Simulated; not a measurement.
Values are calculated unless marked as measured or tabulated.
Sg3.4+, 102.6 electrons, occupied as [Hg] 5f14 6p(1/2: 2, 3/2: 3.6) 6d3 (fractional occupations, a model configuration).

Level of theory: Dirac Kohn-Sham, PBEsol, spin-unpolarised, spherical densities, point nucleus; open shells fill j = l - 1/2 first (a radial shooting solver on a logarithmic mesh with Libxc functionals).

Energy parts (Ry):
total: -81632.1947
kinetic: 111652.9939
electron-nucleus: -221418.7111
Hartree: 29373.2324
exchange-correlation: -1239.7098

Orbitals (lengths in bohr, moments of r in powers of bohr):
\begin{tabular}{lrrr}
orbital & occ. & eigenvalue (Ry) & <r^2> \\ \hline
1s1/2 & 2 & -12195.09 & 0.0001688 \\
2s1/2 & 2 & -2415.115 & 0.002428 \\
2p1/2 & 2 & -2336.382 & 0.001611 \\
2p3/2 & 4 & -1748.956 & 0.002765 \\
3s1/2 & 2 & -637.8737 & 0.01592 \\
3p1/2 & 2 & -602.6902 & 0.01409 \\
3p3/2 & 4 & -462.3946 & 0.02009 \\
3d3/2 & 4 & -411.1062 & 0.01480 \\
3d5/2 & 6 & -385.6281 & 0.01634 \\
4s1/2 & 2 & -177.6548 & 0.07203 \\
4p1/2 & 2 & -161.3008 & 0.07068 \\
4p3/2 & 4 & -122.2257 & 0.09551 \\
4d3/2 & 4 & -97.72227 & 0.09169 \\
4d5/2 & 6 & -91.08998 & 0.09896 \\
4f5/2 & 6 & -58.81882 & 0.08681 \\
4f7/2 & 8 & -56.91557 & 0.09007 \\
5s1/2 & 2 & -44.93126 & 0.2858 \\
5p1/2 & 2 & -37.98177 & 0.3014 \\
5p3/2 & 4 & -27.30654 & 0.4069 \\
5d3/2 & 4 & -17.46804 & 0.4751 \\
5d5/2 & 6 & -15.92396 & 0.5157 \\
5f5/2 & 6 & -4.73007 & 0.8540 \\
5f7/2 & 8 & -4.45680 & 0.9026 \\
6s1/2 & 2 & -9.08680 & 1.297 \\
6p1/2 & 2 & -6.84611 & 1.548 \\
6p3/2 & 3.6 & -4.95602 & 2.254 \\
6d3/2 & 3 & -2.54854 & 4.009 \\
6d5/2 & 0 & -2.40095 & 4.426 \\
\end{tabular}

The highest occupied level is 6d3/2 at -34.675 eV. Summed over all electrons, <r^2> = 49.16 bohr^2, which gives a Langevin (diamagnetic) susceptibility term of -38.9 x 10^-6 cm^3/mol.

The run behind this took 0.22 s of wall time on one thread (processor not recorded).
